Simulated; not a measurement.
Removal energies from the nobelium ion No11+, [Hg] 5f11, by Delta-SCF beside the eigenvalue of the level emptied. All-electron calculation, non-relativistic Kohn-Sham, PBE, spin-polarised, spherical densities, point nucleus. Program: a radial shooting solver on a logarithmic mesh with Libxc functionals. Open shells are filled with parallel spins first.

removed from	final configuration	Delta-SCF (eV)	-eigenvalue (eV)
5f	[Hg] 5f10	198.38	186.60
6s	[Xe] 4f14 5d10 5f11 6s1	201.85	193.61
5d	[Xe] 4f14 5d9 5f11 6s2	339.93	326.69
5p	[Kr] 4d10 4f14 5s2 5p5 5d10 5f11 6s2	454.77	440.95

Time and hardware: 5 timed runs behind this needed 0.21 to 0.22 s of wall time each (median 0.21 s), on one thread (processor not recorded).
